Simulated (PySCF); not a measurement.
[Ra(mal)]+ at several levels of theory

Computed with PySCF 2.14.0 (density fitting, no spin-orbit coupling) at the geometry relaxed with PBE0:

```xyz
9
[Ra(mal)]+ (singlet)
Ra    0.0000    0.0000   -0.4083
O     1.4357    0.0000    1.6173
O    -1.4357    0.0000    1.6173
C     1.2396    0.0000    2.8706
C    -1.2396    0.0000    2.8706
C     0.0000    0.0000    3.5225
H     2.1424    0.0000    3.5106
H    -2.1424    0.0000    3.5106
H     0.0000    0.0000    4.6134
```

```csv
level,basis,state,HOMO (eV),gap (eV),charge on Ra1 (e),dipole about the centre of mass (D),largest force component (eV/Å)
PBE0,"Ra CRENBL with ECP78, O def2-SVP, C def2-SVP, H def2-SVP",singlet,-10.21,4.72,1.51,4.20,0.01
wB97X,the same,singlet,-12.29,8.54,1.53,4.56,0.22
PBE0,"Ra CRENBL with ECP78, O def2-TZVP, C def2-TZVP, H def2-TZVP",singlet,-10.26,4.77,1.64,4.20,0.33
```

Charges are Mulliken's, which hang on the basis. The relaxation used the grid (50, 194), these runs (75, 302) or, all-electron (x2c bases, spin-free X2C Hamiltonian), (99, 590).

Question: What does M06-L with Ra CRENBL with ECP78, O def2-SVP, C def2-SVP, H def2-SVP give here?

Answer: state singlet, HOMO (eV) -9.31, gap (eV) 3.62, charge on Ra1 (e) 1.55, dipole about the centre of mass (D) 4.44, largest force component (eV/Å) 0.30. Time: 12 s on 2 threads of Intel(R) Xeon(R) Platinum 8488C (Sapphire Rapids), on a shared host, from an already converged density.

In the first row's basis the gap widens with exact exchange: 3.6 eV for M06-L (none); 4.7 eV for PBE0 (a fixed share); 8.5 eV for wB97X (rising or full at long range).
